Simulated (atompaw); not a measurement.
# What the settings do to the PAW (atompaw) potential of lithium

Base potential:

```json
{
  "Element": "lithium",
  "Generator": "atompaw 4.2.0.5",
  "Type": "PAW",
  "Functional": "PBE",
  "Relativity": "scalar-relativistic",
  "Frozen core": "none",
  "Valence charge": "3",
  "Reference configuration": "1s2 2s0.75 2p0.25",
  "Partial waves": "1s (bound); 2s (bound); 2p (bound); 2p channel at 2.05 Ry",
  "Local potential": "troulliermartins scheme with l = 2 at 0 Ry, radius 2.60 bohr",
  "Core correction": "none",
  "Augmentation charge": "sinc compensation charge, radius 2.30 bohr; PAW radius 3.00 bohr; waves and projectors: bloechl"
}
```

Cutoffs, loose and tight: the cutoffs (Ry, on a coarse ladder) from which the occupation-weighted sum of valence levels, in a spherical-Bessel basis at the reference potential, stays within 10 and 1 mRy of its value at 400 Ry. They see the waves, projectors and local potential, not the compensation charge or the core. A dash means not determined.

| change | outcome | cutoff, loose | cutoff, tight | bound ghosts |
| --- | --- | --- | --- | --- |
| base | generated | 12 Ry | 18 Ry | none |
| wave 2p channel at 2.05 Ry becomes 2p channel at -0.18 Ry | failed: atompaw: The overlap operator has at least one negative eigenvalue! | – | – | – |
| wave 2p channel at 2.05 Ry becomes 2p channel at -0.04 Ry | failed: atompaw: The overlap operator has at least one negative eigenvalue! | – | – | – |
| wave 2p channel at 2.05 Ry becomes 2p channel at 0.27 Ry | generated | 12 Ry | 18 Ry | none |
| wave 2p channel at 2.05 Ry becomes 2p channel at 0.82 Ry | generated | 12 Ry | 18 Ry | none |
| wave 2p channel at 2.05 Ry becomes 2p channel at 2.08 Ry | generated | 12 Ry | 18 Ry | none |
| wave 2p channel at 2.05 Ry becomes 2p channel at 4.24 Ry | generated | 12 Ry | 18 Ry | none |

Task: What comes out with this change to the base: wave 2p channel at 2.05 Ry becomes 2p channel at 10.13 Ry?

Result: outcome: failed: atompaw: terminating projector 1000. Cause: the iteration for the Blöchl projector did not settle.

Run times: 8 timed runs behind this (3 unconverged or failed) lasted 0.33 to 0.64 s of wall time each (median 0.59 s), on one thread (processor not recorded).
